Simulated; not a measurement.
CH6FGeNS can be A, `N[CH2][GeH]([F])[SH]`, or B, `C[S][GeH]([NH2])[F]`.

Isolated molecules relaxed with PBE0-D4/def2-TZVP; ΔE leaves out vibrations. CCSD(T)/CBS is the MP2 limit (def2-TZVPP, def2-QZVPP) plus CCSD(T) − MP2 in def2-TZVPP, frozen cores. Functionals use def2-TZVPP. B3LYP here is the variant with VWN-RPA as its local correlation; programs differ in this. For Ge outer-core shells are correlated without core-valence functions, which leaves a few kJ/mol of doubt a bond. Scalar relativity is left out up to krypton. One conformer a species, not always the lowest.

Which isomer does CCSD(T)/CBS put lower? Give the gap. (Best estimate.)

The calculation gave: B, by 14.6 kcal/mol.

Give E(B) − E(A) in kcal/mol with CCSD(T)/def2-TZVPP, HF/def2-TZVPP, B3LYP, B3LYP-D4, PBE0-D4, r2SCAN-D4, MP2/def2-TZVPP. (Best estimate.)

The calculation gave: CCSD(T)/def2-TZVPP -14.3, HF/def2-TZVPP -15.8, B3LYP -13.9, B3LYP-D4 -14.1, PBE0-D4 -13.7, r2SCAN-D4 -14.8, MP2/def2-TZVPP -15.4. None reverses the order clearly.

Largest T1 diagnostic: 0.011.

Wall-clock times of runs on species here (11 atoms): CCSD(T)/def2-TZVPP single point (2 runs), 3.5 to 4.6 s each; PBE0-D4/def2-TZVP relaxation (2 runs), 27 to 35 s each. They ran on one NVIDIA H100 GPU, with 2 threads of AMD EPYC 7R13. The hosts and some GPUs were shared with other jobs. The program was a development build.
